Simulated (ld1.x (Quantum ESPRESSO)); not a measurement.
**actinium (Ac): TM pseudisation with LDA (PZ), scalar-relativistic reference atom.**

The input file (ld1.x (Quantum ESPRESSO) 7.5):

```
&input
   title='Ac', zed=89., rel=1, dft='PZ', iswitch=3,
   config='[Rn] 5f0 6d1 7s1 7p0',
   nld=4, rlderiv=3.95, eminld=-3.0, emaxld=5.0, deld=0.02
 /
 &inputp
   pseudotype=2, tm=.true., lloc=2,
   nlcc=.false.,
   file_pseudopw='Ac.UPF', file_wfcaegen='ae.wfc', file_wfcncgen='nc.wfc', file_beta='beta', file_chi='chi'
 /
4
7S  1  0   1.00   0.00  3.65  3.65  0.0
7P  2  1   0.00   0.00  3.60  3.60  0.0
5F  4  3   0.00   0.00  1.75  1.75  0.0
6D  3  2   1.00   0.00  2.70  2.70  0.0
 &test
   configts(1)='5f0 6d1 7s1 7p0'
 /
```

Command:

```bash
ld1.x < Ac.in > Ac.out
```

The program printed (shortened: banner, matrices, multipoles, cross overlaps and the repeated all-electron block are left out):

```
Program LD1 v.7.5
     --------------------------- All-electron run ----------------------------

     Ac
     scalar relativistic calculation

     atomic number is 89.00
     dft =PZ   lsd =0 sic =0 latt =0  beta=0.20 tr2=1.0E-14
     Exchange-correlation= PZ
                           (   1   1   0   0   0   0   0)
     mesh =1289 r(mesh) = 100.62127 a.u. xmin = -7.00 dx = 0.01250
     1 Ry =  13.60569312 eV, c = 137.03599908

     n l     nl                  e(Ry)          e(Ha)          e(eV)
     1 0     1S 1( 2.00)     -7868.0243     -3934.0122   -107049.9244
     2 0     2S 1( 2.00)     -1452.9408      -726.4704    -19768.2672
     2 1     2P 1( 6.00)     -1220.0769      -610.0385    -16599.9920
     3 0     3S 1( 2.00)      -362.6161      -181.3080     -4933.6429
     3 1     3P 1( 6.00)      -297.4433      -148.7217     -4046.9226
     4 0     4S 1( 2.00)       -90.3615       -45.1807     -1229.4302
     4 1     4P 1( 6.00)       -69.0512       -34.5256      -939.4899
     3 2     3D 1(10.00)      -238.0662      -119.0331     -3239.0557
     5 0     5S 1( 2.00)       -19.7538        -9.8769      -268.7639
     5 1     5P 1( 6.00)       -13.3027        -6.6514      -180.9929
     4 2     4D 1(10.00)       -46.6642       -23.3321      -634.8989
     6 0     6S 1( 2.00)        -3.4303        -1.7151       -46.6713
     5 2     5D 1(10.00)        -6.3252        -3.1626       -86.0584
     4 3     4F 1(14.00)       -22.5613       -11.2807      -306.9624
     6 1     6P 1( 6.00)        -1.9148        -0.9574       -26.0518
     5 3     5F 1( 0.00)        -0.4271        -0.2136        -5.8115
     6 2     6D 1( 1.00)        -0.5618        -0.2809        -7.6440
     7 0     7S 1( 1.00)        -0.6562        -0.3281        -8.9281
     7 1     7P 1( 0.00)        -0.3885        -0.1943        -5.2858

     final scf error:  7.7E-15 reached in  27 iterations

     Etot =  -51381.167268 Ry,  -25690.583634 Ha, -699076.394154 eV

     Ekin =   59685.980489 Ry,   29842.990244 Ha,  812069.134274 eV
     Encl = -129435.507343 Ry,  -64717.753671 Ha,-1761059.792124 eV
     Eh   =   19231.729675 Ry,    9615.864838 Ha,  261661.012185 eV
     Exc  =    -863.370090 Ry,    -431.685045 Ha,  -11746.748490 eV

     normalization and overlap integrals

     s(1S/1S) =  1.000000  <r> =   0.0143  <r2> =    0.0003  r(max) =   0.0086
     s(2S/2S) =  1.000000  <r> =   0.0602  <r2> =    0.0043  r(max) =   0.0510
     s(2P/2P) =  1.000000  <r> =   0.0556  <r2> =    0.0038  r(max) =   0.0428
     s(3S/3S) =  1.000000  <r> =   0.1553  <r2> =    0.0276  r(max) =   0.1439
     s(3P/3P) =  1.000000  <r> =   0.1588  <r2> =    0.0293  r(max) =   0.1457
     s(4S/4S) =  1.000000  <r> =   0.3378  <r2> =    0.1288  r(max) =   0.3203
     s(4P/4P) =  1.000000  <r> =   0.3628  <r2> =    0.1494  r(max) =   0.3409
     s(3D/3D) =  1.000000  <r> =   0.1443  <r2> =    0.0243  r(max) =   0.1193
     s(5S/5S) =  1.000000  <r> =   0.7135  <r2> =    0.5690  r(max) =   0.6696
     s(5P/5P) =  1.000000  <r> =   0.8045  <r2> =    0.7267  r(max) =   0.7493
     s(4D/4D) =  1.000000  <r> =   0.3775  <r2> =    0.1641  r(max) =   0.3452
     s(6S/6S) =  1.000000  <r> =   1.5955  <r2> =    2.8438  r(max) =   1.4533
     s(5D/5D) =  1.000000  <r> =   0.9610  <r2> =    1.0504  r(max) =   0.8597
     s(4F/4F) =  1.000000  <r> =   0.3788  <r2> =    0.1688  r(max) =   0.3009
     s(6P/6P) =  1.000000  <r> =   1.9676  <r2> =    4.3558  r(max) =   1.7531
     s(5F/5F) =  1.000000  <r> =   1.9236  <r2> =    4.8156  r(max) =   1.2509
     s(6D/6D) =  1.000000  <r> =   3.1890  <r2> =   11.7512  r(max) =   2.5828
     s(7S/7S) =  1.000000  <r> =   3.9745  <r2> =   17.6298  r(max) =   3.5746
     s(7P/7P) =  1.000000  <r> =   5.1915  <r2> =   30.0997  r(max) =   4.6477

     ------------------------ End of All-electron run ------------------------

     --------------------- Generating NC pseudopotential ---------------------

      Generating local pot.: lloc=2, matching radius rcloc =   2.7000

      Wfc   7S  rcut= 3.620  Using Troullier-Martins method

      Wfc   7P  rcut= 3.620  Using Troullier-Martins method

      Wfc   5F  rcut= 1.753  Using Troullier-Martins method

     ------------------- End of pseudopotential generation -------------------

     Computing logarithmic derivative in   3.92605
     Computing logarithmic derivative in   3.92605
     Computing the partial wave expansion
     R is outside the sphere for l=    0 j= 0.00
     R is outside the sphere for l=    1 j= 0.00
       no projector for channel:   2
     R is outside the sphere for l=    3 j= 0.00

     ---------------------- Testing the pseudopotential ----------------------

     Ac
     scalar relativistic calculation

     atomic number is 89.00   valence charge is  3.00
     dft =PZ   lsd =0 sic =0 latt =0  beta=0.20 tr2=1.0E-14
     mesh =1289 r(mesh) = 100.62127 xmin = -7.00 dx = 0.01250

     n l     nl             e AE (Ry)        e PS (Ry)    De AE-PS (Ry)
     4 3     5F   1( 0.00)       -0.42714       -0.42712       -0.00002
     3 2     6D   1( 1.00)       -0.56182       -0.56182       -0.00000
     1 0     7S   1( 1.00)       -0.65621       -0.65621        0.00000
     2 1     7P   1( 0.00)       -0.38850       -0.38850       -0.00000

     eps = 9.4E-15  iter = 10

     Etot =  -51381.167268 Ry,  -25690.583634 Ha, -699076.394154 eV
     Etotps =    -2.049453 Ry,      -1.024726 Ha,     -27.884226 eV

     Ekin =       1.370546 Ry,       0.685273 Ha,      18.647234 eV
     Encl =      -4.158833 Ry,      -2.079417 Ha,     -56.583806 eV
     Ehrt =       0.999379 Ry,       0.499690 Ha,      13.597250 eV
     Ecxc =      -0.560078 Ry,      -0.280039 Ha,      -7.620246 eV
     Epseu=       0.299532 Ry,       0.149766 Ha,       4.075342 eV

     ---------------------- End of pseudopotential test ----------------------
```

Note: ghost states, extra bound levels that the all-electron valence spectrum of the same l lacks: s at -8.4 eV, p at -2.53 eV. A true bound ghost makes a file unfit for plane-wave use.

Generation and configuration tests took about 3.1 s on one core of a shared server CPU.

Transferability test of the new file with ld1.x, input:

```
&input
   title='Ac', zed=89., rel=1, dft='PZ', iswitch=2,
   config='[Rn] 5f0 6d1 7s1 7p0'
 /
 &test
   file_pseudo='Ac.UPF', nconf=10,
   configts(1)='5f0 6d1 7s1 7p0',
   configts(2)='5f0 6d1 7s2 7p0',
   configts(3)='5f0 6d1 7s0 7p0',
   configts(4)='5f0 6d1 7s1.5 7p0',
   configts(5)='5f0 6d2 7s1 7p0',
   configts(6)='5f0 6d1 7s0 7p1',
   configts(7)='5f1 6d1 7s0 7p0',
   configts(8)='5f0 6d0 7s2 7p1',
   configts(9)='5f0 6d1 7s1 7p0', lsdts(9)=1,
   configts(10)='5f0 6d1 7s2 7p0', lsdts(10)=1
 /
```

```bash
ld1.x < Ac.test.in > Ac.test.out
```

Pseudopotential blocks of its output, shortened (energy terms left out; the distinct warnings before each block abridged to one line each):

```
     ---------------------- Testing the pseudopotential ----------------------

     n l     nl             e AE (Ry)        e PS (Ry)    De AE-PS (Ry)
     4 3     5F   1( 0.00)       -0.42714       -0.42712       -0.00002
     3 2     6D   1( 1.00)       -0.56182       -0.56182       -0.00000
     1 0     7S   1( 1.00)       -0.65621       -0.65621        0.00000
     2 1     7P   1( 0.00)       -0.38850       -0.38850       -0.00000

     eps = 8.2E-15  iter = 10

     Etot =  -51381.167268 Ry,  -25690.583634 Ha, -699076.394155 eV
     Etotps =    -2.049453 Ry,      -1.024726 Ha,     -27.884227 eV

     ---------------------- End of pseudopotential test ----------------------

          BEWARE! Errors in PS-KS equations
     Warning: n=1, l=0 expected 0 nodes, found 1
     Warning: n=2, l=1 expected 0 nodes, found 1
     Warning: n=4, l=3 expected 0 nodes, found 1
     ---------------------- Testing the pseudopotential ----------------------

     n l     nl             e AE (Ry)        e PS (Ry)    De AE-PS (Ry)
     4 3     5F   1( 0.00)       -0.00852       -0.00852        0.00000
     3 2     6D   1( 1.00)       -0.17477       -0.00000       -0.17477  !
     1 0     7S   1( 2.00)       -0.30063       -0.50807        0.20744  !
     2 1     7P   1( 0.00)       -0.09202       -0.09202        0.00000

     eps = 6.3E-15  iter = 37

     Etot =  -51381.641982 Ry,  -25690.820991 Ha, -699082.852966 eV
     Etotps =    -1.089238 Ry,      -0.544619 Ha,     -14.819840 eV
     dEtot_ae =      -0.474714 Ry
     dEtot_ps =       0.960215 Ry,   Delta E=      -1.434929 Ry

     ---------------------- End of pseudopotential test ----------------------

          ---------------------- Testing the pseudopotential ----------------------

     n l     nl             e AE (Ry)        e PS (Ry)    De AE-PS (Ry)
     4 3     5F   1( 0.00)       -0.90958       -0.90875       -0.00084
     3 2     6D   1( 1.00)       -0.99674       -0.98413       -0.01261  !
     1 0     7S   1( 0.00)       -1.04042       -1.04042        0.00000
     2 1     7P   1( 0.00)       -0.71172       -0.73381        0.02209  !

     eps = 2.1E-15  iter =  5

     Etot =  -51380.320055 Ry,  -25690.160028 Ha, -699064.867234 eV
     Etotps =    -1.207512 Ry,      -0.603756 Ha,     -16.429044 eV
     dEtot_ae =       0.847213 Ry
     dEtot_ps =       0.841940 Ry,   Delta E=       0.005273 Ry

     ---------------------- End of pseudopotential test ----------------------

          BEWARE! Errors in PS-KS equations
     ---------------------- Testing the pseudopotential ----------------------

     n l     nl             e AE (Ry)        e PS (Ry)    De AE-PS (Ry)
     4 3     5F   1( 0.00)       -0.20836       -0.20836        0.00000
     3 2     6D   1( 1.00)       -0.36082       -0.52054        0.15973  !
     1 0     7S   1( 1.50)       -0.47304       -0.47304        0.00000
     2 1     7P   1( 0.00)       -0.23441       -0.23441        0.00000

     eps = 7.4E-15  iter = 28

     Etot =  -51381.449134 Ry,  -25690.724567 Ha, -699080.229131 eV
     Etotps =    -1.325228 Ry,      -0.662614 Ha,     -18.030644 eV
     dEtot_ae =      -0.281866 Ry
     dEtot_ps =       0.724225 Ry,   Delta E=      -1.006091 Ry

     ---------------------- End of pseudopotential test ----------------------

          BEWARE! Errors in PS-KS equations
     ---------------------- Testing the pseudopotential ----------------------

     n l     nl             e AE (Ry)        e PS (Ry)    De AE-PS (Ry)
     4 3     5F   1( 0.00)        0.00119        0.00119        0.00000
     3 2     6D   1( 2.00)       -0.14527       -0.06913       -0.07614  !
     1 0     7S   1( 1.00)       -0.28044       -0.28044        0.00000
     2 1     7P   1( 0.00)       -0.08416       -0.08416        0.00000

     eps = 6.4E-15  iter = 51

     Etot =  -51381.511454 Ry,  -25690.755727 Ha, -699081.077039 eV
     Etotps =    -0.632714 Ry,      -0.316357 Ha,      -8.608515 eV
     dEtot_ae =      -0.344186 Ry
     dEtot_ps =       1.416739 Ry,   Delta E=      -1.760924 Ry

     ---------------------- End of pseudopotential test ----------------------

          ---------------------- Testing the pseudopotential ----------------------

     n l     nl             e AE (Ry)        e PS (Ry)    De AE-PS (Ry)
     4 3     5F   1( 0.00)       -0.51362       -0.52489        0.01127  !
     3 2     6D   1( 1.00)       -0.62920       -0.61361       -0.01559  !
     1 0     7S   1( 0.00)       -0.70981       -0.70981        0.00000
     2 1     7P   1( 1.00)       -0.43664       -0.43299       -0.00366

     eps = 2.3E-15  iter = 12

     Etot =  -51380.897461 Ry,  -25690.448731 Ha, -699072.723244 eV
     Etotps =    -1.783098 Ry,      -0.891549 Ha,     -24.260278 eV
     dEtot_ae =       0.269807 Ry
     dEtot_ps =       0.266355 Ry,   Delta E=       0.003452 Ry

     ---------------------- End of pseudopotential test ----------------------

          ---------------------- Testing the pseudopotential ----------------------

     n l     nl             e AE (Ry)        e PS (Ry)    De AE-PS (Ry)
     4 3     5F   1( 1.00)       -0.23764       -0.26481        0.02717  !
     3 2     6D   1( 1.00)       -0.46570       -0.43693       -0.02877  !
     1 0     7S   1( 0.00)       -0.58904       -0.58904        0.00000
     2 1     7P   1( 0.00)       -0.34769       -0.34220       -0.00549  !

     eps = 1.3E-17  iter = 11

     Etot =  -51380.871746 Ry,  -25690.435873 Ha, -699072.373370 eV
     Etotps =    -1.802445 Ry,      -0.901223 Ha,     -24.523518 eV
     dEtot_ae =       0.295522 Ry
     dEtot_ps =       0.247007 Ry,   Delta E=       0.048515 Ry

     ---------------------- End of pseudopotential test ----------------------

          BEWARE! Errors in PS-KS equations
     ---------------------- Testing the pseudopotential ----------------------

     n l     nl             e AE (Ry)        e PS (Ry)    De AE-PS (Ry)
     4 3     5F   1( 0.00)       -0.16316       -0.16316        0.00000
     3 2     6D   1( 0.00)       -0.28532       -0.22319       -0.06213  !
     1 0     7S   1( 2.00)       -0.38365       -0.38365        0.00000
     2 1     7P   1( 1.00)       -0.14684       -0.19114        0.04429  !

     eps = 2.4E-30  iter =  6

     Etot =  -51381.532363 Ry,  -25690.766182 Ha, -699081.361525 eV
     Etotps =    -0.958447 Ry,      -0.479224 Ha,     -13.040339 eV
     dEtot_ae =      -0.365095 Ry
     dEtot_ps =       1.091006 Ry,   Delta E=      -1.456101 Ry

     ---------------------- End of pseudopotential test ----------------------

          BEWARE! Errors in PS-KS equations
     ---------------------- Testing the pseudopotential ----------------------

     n l     nl             e AE (Ry)        e PS (Ry)    De AE-PS (Ry)
     4 3     5F   1( 0.00)       -0.43624       -0.43624        0.00000
     3 2     6D   1( 1.00)       -0.58530       -1.02293        0.43763  !
     1 0     7S   1( 1.00)       -0.68193       -0.74679        0.06486  !
     2 1     7P   1( 0.00)       -0.40637       -0.40637        0.00000
     4 3     5F   2( 0.00)       -0.40858       -0.53115        0.12257  !
     3 2     6D   2( 0.00)       -0.52192       -0.35929       -0.16264  !
     1 0     7S   2( 0.00)       -0.60834       -0.60834        0.00000
     2 1     7P   2( 0.00)       -0.34895       -0.34895        0.00000

     eps = 6.9E-15  iter = 99

     Etot =  -51381.198611 Ry,  -25690.599306 Ha, -699076.820594 eV
     Etotps =    -1.982768 Ry,      -0.991384 Ha,     -26.976931 eV
     dEtot_ae =      -0.031343 Ry
     dEtot_ps =       0.066685 Ry,   Delta E=      -0.098028 Ry

     ---------------------- End of pseudopotential test ----------------------

          BEWARE! Errors in PS-KS equations
     ---------------------- Testing the pseudopotential ----------------------

     n l     nl             e AE (Ry)        e PS (Ry)    De AE-PS (Ry)
     4 3     5F   1( 0.00)       -0.01374       -0.01374        0.00000
     3 2     6D   1( 1.00)       -0.18544       -0.34186        0.15642  !
     1 0     7S   1( 1.00)       -0.31005       -0.31005        0.00000
     2 1     7P   1( 0.00)       -0.09665       -0.09665        0.00000
     4 3     5F   2( 0.00)        0.00043        0.00043        0.00000
     3 2     6D   2( 0.00)       -0.16079       -0.14963       -0.01117  !
     1 0     7S   2( 1.00)       -0.28845       -0.28845        0.00000
     2 1     7P   2( 0.00)       -0.08582       -0.08582        0.00000

     eps = 9.2E-15  iter = 28

     Etot =  -51381.648124 Ry,  -25690.824062 Ha, -699082.936530 eV
     Etotps =    -0.992572 Ry,      -0.496286 Ha,     -13.504634 eV
     dEtot_ae =      -0.480856 Ry
     dEtot_ps =       1.056881 Ry,   Delta E=      -1.537736 Ry

     ---------------------- End of pseudopotential test ----------------------
```
